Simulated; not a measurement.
Consider the ligand exchange at the Si–C bond: `B[SiH](C)CO` + H₂S → `B[SiH](C)S` + CH₃OH.

Calculated with an electronic-structure code (gas phase, PBE0-D4/def2-TZVP geometries, no zero-point term in ΔE). CCSD(T)/CBS adds triple-zeta CCSD(T) − MP2 to the extrapolated MP2 energy (def2 sets, frozen cores). This one scheme is used for every species. Functionals use def2-TZVPP. B3LYP here is the variant with VWN-RPA as its local correlation; programs differ in this. HSE06 is defined as in plane-wave codes. One conformer a species, not always the lowest.

`B[SiH](C)CO`:

Cartesian coordinates in Å:
```
B 0.661 -1.630 -0.931
Si -0.613 -0.272 -0.164
C -0.491 1.299 -1.193
C -0.148 0.120 1.634
O 1.227 0.481 1.735
H 1.703 -1.922 -0.410
H 0.430 -2.175 -1.971
H -2.012 -0.799 -0.214
H -0.666 1.105 -2.253
H -1.231 2.027 -0.852
H 0.499 1.747 -1.081
H -0.716 0.984 1.991
H -0.395 -0.711 2.309
H 1.751 -0.253 1.401
```

H₂S:

```xyz
3

S     0.579   -0.124    0.182
H    -0.005    0.933   -0.401
H    -0.574   -0.809    0.219
```

`B[SiH](C)S`:

```xyz
11

B     1.442   -0.961   -1.007
Si   -0.231   -0.006   -0.439
C    -0.540   -0.039    1.409
S    -0.103    2.011   -1.171
H     2.170   -0.541   -1.857
H     1.722   -2.015   -0.512
H    -1.359   -0.718   -1.118
H     0.268    0.460    1.948
H    -1.476    0.468    1.654
H    -0.609   -1.072    1.760
H    -1.282    2.412   -0.667
```

CH₃OH:

Z-matrix (Å, degrees):
```
C
O 1 1.409
H 1 1.097 2 112.4
H 1 1.090 2 107.0 3 -118.5
H 1 1.097 2 112.4 3 123.0
H 2 0.959 1 108.5 3 -61.6
```

| level | ΔE (kJ/mol) | difference from CCSD(T)/CBS |
| --- | --- | --- |
| PBE0-D4 | -81.0 | -0.9 |
| B3LYP-D4 | -78.5 | 1.6 |
| r2SCAN0-D4 | -82.8 | -2.7 |
| CAM-B3LYP-D4 | -76.5 | 3.6 |
| ωB97X-V | -77.9 | 2.2 |
| PBE | -77.9 | 2.2 |
| r2SCAN | -80.5 | -0.4 |
| B3LYP | -80.1 | 0.0 |
| HSE06 | -82.2 | -2.1 |
| BHLYP | -83.5 | -3.4 |
| RPA@PBE/def2-TZVPP | -73.9 | 6.2 |
| HF/def2-SVP | -85.4 | -5.3 |
| SCS-MP2/def2-TZVPP | -81.6 | -1.5 |
| CCSD/def2-TZVPP | -77.9 | 2.2 |
| CCSD(T)/def2-TZVPP | -77.0 | 3.1 |
| HF/def2-QZVPP | -89.9 | -9.8 |
| CCSD(T)/CBS | -80.1 | 0 |

(1) What do rigid-rotor, harmonic-oscillator terms from PBE0-D4/def2-TZVP frequencies (298.15 K, 1 bar) make of the CCSD(T)/CBS value? (An estimate is asked.)

Largest T1 diagnostic among the species: 0.011.

Answers

(1) The calculation gave: ΔZPE = +9.8 kJ/mol, ΔH = -71.6 kJ/mol, ΔS = 13 J/(mol·K), ΔG = -75.4 kJ/mol.

From BLYP to BHLYP (50 % exact exchange), in def2-TZVPP and without D4, ΔE moves by −6.2 kJ/mol. In def2-TZVPP, CCSD(T) changes the Hartree–Fock value by +12.9 kJ/mol (the triples alone add +0.9 kJ/mol) and MP2 changes it by +7.3 kJ/mol.

CCSD(T)/CBS has its own doubt, a few kJ/mol and more with outer-core shells, so smaller differences from it don't rank the levels.

Wall times of runs on species here (3 to 14 atoms): PBE0-D4/def2-TZVPP single point (4 runs), 0.25 to 8.5 s each on 2 to 4 threads; B3LYP-D4/def2-TZVPP single point (4 runs), 0.25 to 13 s each on 2 to 4 threads; CCSD(T)/def2-SVP single point (4 runs), 0.15 to 7.5 s each on 2 to 4 threads; PBE0-D4/def2-TZVP relaxation (4 runs), 0.6 s to 1.8 min each on 2 to 4 threads; CCSD(T)/def2-QZVPP single point (2 runs), 8 to 87 s each on 2 threads; PBE0-D4/def2-TZVP vibrational analysis (4 runs), 2.9 s to 5.8 min each on 2 to 4 threads. They ran on AMD EPYC 9B14 or Arm Neoverse N1 (where recorded). Some hosts were shared, and the program was a development build.
